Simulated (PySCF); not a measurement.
Match each property card to its molecule.

Structures:
1. `C[O+](C)[BH2-]NC=O`
2. `[NH3]->[Mo](<-[C-]#[O+])(<-[C-]#[O+])(<-[C-]#[O+])(<-[C-]#[O+])<-[C-]#[O+]`
3. `FC(F)(F)C(F)(F)Cl`
4. `CCO[SiH2]OCC`
5. `[SiH3]C(C)C`

Card P (geometry PBE0-D3(BJ)/def2-SVP):
- Rotational constants A, B, C: 7.382, 4.115, 2.971 GHz
- Static isotropic polarisability (PBE0/def2-SVPD): 67.6 au
- Point group: Cs
- Lowest triplet excitation (Tamm–Dancoff) (TDA PBE0/def2-SVPD): 7.06 eV
- 13C chemical shifts (computed TMS as zero) by class (GIAO KT2/pcSseg-2): 22.6 (2 C), 16.4 (1 C) ppm

Card Q (geometry PBE0-D3(BJ)/def2-SVP):
- Rotational constants A, B, C: 0.701, 0.701, 0.593 GHz
- Static isotropic polarisability (CAM-B3LYP/def2-SVPD): 137.2 au
- Strongest line among the 10 lowest singlet transitions (TDDFT CAM-B3LYP/def2-SVPD): S1/S2 at 3.13 eV (396 nm, f = 0.037 summed over these states)
- Lowest triplet excitation (Tamm–Dancoff) (TDA CAM-B3LYP/def2-SVPD): 2.69 eV
- Vertical ionisation energy (ΔSCF CAM-B3LYP/def2-SVPD): 7.77 eV
- HOMO energy (CAM-B3LYP/def2-SVPD): -7.42 eV
- Lowest singlet excitation (TDDFT CAM-B3LYP/def2-SVPD): 3.13 eV (396 nm, f = 0.037 summed over 2 states within 0.01 eV)

Card R (geometry PBE0-D3(BJ)/def2-SVP):
- Rotational constants A, B, C: 4.327, 1.588, 1.464 GHz
- Static isotropic polarisability (B3LYP/def2-SVPD): 72.9 au
- Isotropic shieldings of nuclei other than C and H, by class (GIAO PBE0/pcSseg-1): 100 (1 B), 116 (1 N), -123 (1 O), 314 (1 O) ppm
- HOMO energy (B3LYP/def2-SVPD): -6.78 eV
- Lowest singlet excitation (TDDFT B3LYP/def2-SVPD): 5.35 eV (232 nm, f = 0.001)

Card S (geometry PBE0-D3(BJ)/def2-SVP):
* Rotational constants A, B, C: 4.460, 0.943, 0.816 GHz
* Static isotropic polarisability (CAM-B3LYP/def2-SVPD): 83.8 au
* Dipole moment (CAM-B3LYP/def2-SVPD): 2.14 D
* HOMO energy (CAM-B3LYP/def2-SVPD): -9.51 eV
* 13C chemical shifts (computed TMS as zero) by class (GIAO PBE/pcSseg-1): 66.9 (2 C), 20.8 (2 C) ppm

Card T (geometry PBE0-D3(BJ)/def2-SVP):
- Rotational constants A, B, C: 2.363, 1.535, 1.380 GHz
- Static isotropic polarisability (CAM-B3LYP/def2-SVPD): 43.7 au
- Isotropic shieldings of nuclei other than C and H, by class (GIAO HF/pcSseg-2): 307 (2 F), 312 (3 F), 696 (1 Cl) ppm
- 13C chemical shifts (computed TMS as zero) by class (GIAO HF/pcSseg-2): 113.6 (1 C), 109.5 (1 C) ppm
- HOMO energy (CAM-B3LYP/def2-SVPD): -11.70 eV
- Core binding energies (ΔSCF SCAN, pcX-2 on the ionised atom, pcseg-1 elsewhere, spin-free X2C, 2p3/2 from a spin–orbit splitting computed afterwards within the 2p shell): Cl2p3/2 207.6, C1s 298.4, C1s 299.5, F1s 694.9 (×2), F1s 695.0 (×3), Cl1s 2830.2 eV
- Lowest singlet excitation (TDDFT CAM-B3LYP/def2-SVPD): 7.90 eV (157 nm, f = 0.000)

All species are isolated and taken at one optimised geometry (atoms past krypton carry core potentials, spin–orbit coupling is left out). Electronic properties by PySCF. NMR classes are plain means over equivalent atoms (diastereotopic ones count apart unless rotation or inversion swaps them), as if these changed places fast.

Question: Which card belongs to which structure?

Answer: P = 5, Q = 2, R = 1, S = 4, T = 3. What ties each card to its structure:
- 1 (card R), C3H10BNO2, monoisotopic mass 103.1 u, 7 heavy atoms: an asymmetric top with C = 1.464 GHz; polarisability 72.9 au for 56 electrons.
- 2 (card Q), C5H3MoNO5, monoisotopic mass 254.9 u, 12 heavy atoms: a nearly oblate symmetric top with C = 0.593 GHz, the lowest such constant on the cards; polarisability 137.2 au for 122 electrons.
- 3 (card T), C2ClF5, monoisotopic mass 154.0 u, 8 heavy atoms: 2 C in 2 classes; core lines of C, Cl and F; the least shielded carbon (113.6 ppm) is a CF2 carbon; an asymmetric top with C = 1.380 GHz; polarisability 43.7 au for 74 electrons.
- 4 (card S), C4H12O2Si, monoisotopic mass 120.1 u, 7 heavy atoms: 4 C in 2 classes; the least shielded carbon (66.9 ppm) is an sp3 carbon bound to oxygen; an asymmetric top with C = 0.816 GHz; polarisability 83.8 au for 66 electrons; dipole 2.14 D.
- 5 (card P), C3H10Si, monoisotopic mass 74.1 u, 4 heavy atoms: 3 C in 2 classes; the least shielded carbon (22.6 ppm) is a methyl carbon; an asymmetric top with C = 2.971 GHz, the highest such constant on the cards; polarisability 67.6 au for 42 electrons.

Cost: 15 timed runs behind this (inputs of 8 to 19 atoms) took 21 s to 17 min of wall time each (median 76 s), on one thread of various AMD EPYC, Arm Neoverse and Intel Xeon processors (where recorded). Among them: HF/pcSseg-2 NMR shielding (8 atoms), 22 s; PBE0/pcSseg-1 NMR shielding (17 atoms), 22 s; KT2/pcSseg-2 NMR shielding (14 atoms), 54 s; PBE0-D3(BJ)/def2-SVP geometry optimisation (5 runs, 8 to 19 atoms), 21 s to 8 min each; TDDFT B3LYP/def2-SVPD (17 atoms), 2.4 min; TDDFT CAM-B3LYP/def2-SVPD (3 runs, 8 to 19 atoms), 97 s to 17 min each. The times give a sense of scale, and aren't a controlled comparison. Some hosts were shared, so the times are rough.
